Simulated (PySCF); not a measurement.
Mapped SMILES: `[CH3:1][SiH2:2][Si@@H:3]([O:4][CH:5]=[O:6])[C:7]([F:8])([F:9])[F:10]`. Each H is labelled by its parent atom. Ha(Si2) is pro-R; Hb(Si2) is pro-S.

Calculated, not measured (PySCF 2.14.0 with density-fitted response routines): GIAO PBE0/pcSseg-1 shieldings, geometry: GFN2-xTB. No solvent, non-relativistic, single conformer, equivalent nuclei averaged.

References, each an isolated molecule treated in the same way: $^{13}$C (σ = 186.93 ppm) and $^{1}$H (σ = 31.72 ppm) and $^{29}$Si (σ = 349.16 ppm) vs TMS; $^{17}$O (σ = 336.08 ppm) against H2O; $^{19}$F (σ = 170.95 ppm) vs CFCl3.

```
    atoms    nucleus  count  δ (ppm)
F8/F9/F10   $^{19}$F      3        ?
    H(C1)    $^{1}$H      3        ?
      Si3  $^{29}$Si      1    -10.4
       C5   $^{13}$C      1    167.8
       O4   $^{17}$O      1    205.2
  Hb(Si2)    $^{1}$H      1     4.25
       C7   $^{13}$C      1    139.2
      Si2  $^{29}$Si      1        ?
  Ha(Si2)    $^{1}$H      1     4.14
       C1   $^{13}$C      1    -10.3
       O6   $^{17}$O      1    457.1
   H(Si3)    $^{1}$H      1        ?
    H(C5)    $^{1}$H      1     8.13
```

**Question.** Fill in the missing shifts.

**Answer.** 
- H(Si3): 5.22 ppm, hydrogen on a silicon bonded to C, O, Si
- H(C1): 0.54 ppm, hydrogen on a methyl carbon bonded to Si; an electropositive neighbour shields it, as in TMS itself
- Si2: -74.9 ppm, silicon bonded to C, Si, 2 H
- F8/F9/F10: -74.8 ppm, fluorine of a CF3 group

Shifts are as computed. Against solution values, carbons near 30 ppm lie about +3 ppm off and those near 130 ppm about +5 ppm. Of 1211 compounds with measured shifts, 218 miss one by over three times the rms of a fit or turn the order of signals round; such compounds aren't used in these exercises. Unscaled 19F shifts against computed CFCl3 carry errors that often reach 10 to 50 ppm. Unscaled 17O shifts of doubly bonded oxygen tend to come out too high, by tens of ppm or more. Experimental scales use liquid or dissolved standards, which lie at an offset from isolated H2O (liquid H2O: subtract about 36 ppm).

The PBE0/pcSseg-1 NMR shielding run behind this (17 atoms in its input) took 85 s of wall time on one thread of Intel Xeon at 2.7 GHz, with a peak memory of 0.95 GiB. The host was shared with other jobs, which can slow a run.
